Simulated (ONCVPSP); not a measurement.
How hard is this copper ONCV potential?

* Element: Cu (Z = 29)
* Generator: ONCVPSP 4.0.1
* Type: optimised norm-conserving Vanderbilt (ONCV)
* Functional: PBE
* Relativity: scalar-relativistic
* Frozen core: [Ne]
* Valence charge: 19
* Reference configuration: 3s2 3p6 3d10 4s0.5 4p0.5
* Partial waves: 3s+4s: rc 1.30 bohr, ncon 4, nbas 8, qcut 7.1 1/bohr, 2 projectors; 3p+4p: rc 1.50 bohr, ncon 4, nbas 8, qcut 8 1/bohr, 2 projectors; 3d: rc 0.90 bohr, ncon 3, nbas 7, qcut 12 1/bohr, local
* Local potential: the d channel
* Core correction: Teter function, fcfact 4.25, rcfact 1.75

Question: For each optimised wave give the share of its norm inside rc, the residual kinetic energy above qcut (Ha) and the cutoffs (Ha) for errors of 10, 1, 0.1 and 0.01 mHa per electron.

Answer:

```json
{"wave": "3s", "norm inside rc": "0.969", "residual KE": "3.1e-05", "10 mHa": "12.9", "1 mHa": "16.5", "0.1 mHa": "19.7", "0.01 mHa": "88.7"}
{"wave": "4s", "norm inside rc": "0.045", "residual KE": "8.1e-05", "10 mHa": "8.8", "1 mHa": "12.5", "0.1 mHa": "23.5", "0.01 mHa": "107.3"}
{"wave": "3p", "norm inside rc": "0.976", "residual KE": "1.6e-04", "10 mHa": "24.0", "1 mHa": "28.6", "0.1 mHa": "38.1", "0.01 mHa": "91.2"}
{"wave": "4p", "norm inside rc": "0.016", "residual KE": "1.7e-05", "10 mHa": "14.8", "1 mHa": "22.4", "0.1 mHa": "28.3", "0.01 mHa": "34.6"}
{"wave": "3d", "norm inside rc": "0.529", "residual KE": "3.8e-03", "10 mHa": "65.7", "1 mHa": "163.9", "0.1 mHa": "336.9", "0.01 mHa": "not reached"}
```

The occupied waves need 164 Ha and 337 Ha for 1 and 0.1 mHa. 1 of 4 tests not solved or not reliable.

The ONCVPSP run behind this took 4.8 s of wall time on one thread (processor not recorded).
